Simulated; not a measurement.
Geometry optimisation, DFT PBE-D3(BJ), scalar-relativistic, plane waves, PAW.

input.yaml

```yaml
crystal:
  lattice:
    - [6.64, 0.0, 0.0]
    - [-3.32, 5.750409, 0.0]
    - [0.0, 0.0, 15.15]
  atoms:
    - { symbol: Mo, position: [0.0, 0.0, 0.169967] }
    - { symbol: Se, position: [0.3333333, 0.1666667, 0.2739274] }
    - { symbol: Se, position: [0.3333333, 0.1666667, 0.0660066] }
    - { symbol: Mo, position: [0.0, 0.5, 0.169967] }
    - { symbol: Se, position: [0.3333333, 0.6666667, 0.2739274] }
    - { symbol: Se, position: [0.3333333, 0.6666667, 0.0660066] }
    - { symbol: Mo, position: [0.5, 0.0, 0.169967] }
    - { symbol: Se, position: [0.8333333, 0.1666667, 0.2739274] }
    - { symbol: Se, position: [0.8333333, 0.1666667, 0.0660066] }
    - { symbol: Mo, position: [0.5, 0.5, 0.169967] }
    - { symbol: Se, position: [0.8333333, 0.6666667, 0.2739274] }
    - { symbol: Se, position: [0.8333333, 0.6666667, 0.0660066] }
    - { symbol: O, position: [0.3332781, 0.170172, 0.4] }
    - { symbol: H, position: [0.3200223, 0.0227256, 0.4132013] }
    - { symbol: H, position: [0.491877, 0.2825836, 0.4132013] }
basis:
  ecutwfc: 420.0
kpoints:
  mp_grid: { grid: [2, 2, 1] }
hamiltonian:
  xc: pbe
  dispersion: d3bj
scf:
  occupations: { method: gaussian, width: 0.05 }
  lower_state_search: "off"
relax:
  f_tol: 0.03
  max_steps: 60
  adjacent_minimum: "off"
```

Launched with:

```bash
$ dft run input.yaml --threads 2 --pin off --max-ram 5120MiB --backend cpu --events-out ev --progress --plain --runs-dir out
```

Q: Where does it end, and by what steps?

A: The run converged. The force dipped under the threshold on the way, but the program's further checks kept it going. Limits of this set-up: coarse k mesh, slab without dipole correction. After 30 steps the energy has fallen by 3.566 eV; H15 moved furthest, 2.07 Å. Parted: Se2–O13.

| step | energy less start (eV) | largest force component (eV/Å) | accepted |
| --- | --- | --- | --- |
| 0 | 0.0000 | 6.866 | yes |
| 2 | -2.7124 | 2.097 | yes |
| 4 | -3.2874 | 0.693 | yes |
| 6 | -3.4722 | 0.125 | yes |
| 8 | -3.5065 | 0.047 | yes |
| 10 | -3.5137 | 0.172 | yes |
| 12 | -3.5211 | 0.086 | yes |
| 14 | -3.5341 | 0.405 | yes |
| 16 | -3.5543 | 0.219 | yes |
| 18 | -3.5603 | 0.250 | yes |
| 20 | -3.5639 | 0.018 | yes |
| 22 | -3.5645 | 0.169 | yes |
| 24 | -3.5653 | 0.003 | yes |
| 26 | -3.5654 | 0.026 | yes |
| 28 | -3.5655 | 0.083 | yes |
| 30 | -3.5656 | 0.027 | yes |

```xyz
15
Lattice="6.6400 0.0000 0.0000 -3.3200 5.7504 0.0000 0.0000 0.0000 15.1500" Properties=species:S:1:pos:R:3
Mo -0.307 0.227 2.393
Se 1.350 1.185 4.059
Se 1.352 1.184 0.731
Mo -1.972 3.100 2.396
Se -0.308 4.057 4.049
Se -0.310 4.060 0.737
Mo 3.009 0.229 2.397
Se 4.672 1.184 4.055
Se 4.669 1.185 0.734
Mo 1.354 3.098 2.394
Se 3.010 4.061 4.057
Se 3.011 4.059 0.733
O 2.905 0.149 7.068
H 3.029 -0.631 6.500
H 3.802 0.504 7.175
```

Run time: 3.5 min on 2 threads of Arm Neoverse V1, on a shared host, peak memory 1.1 GiB.
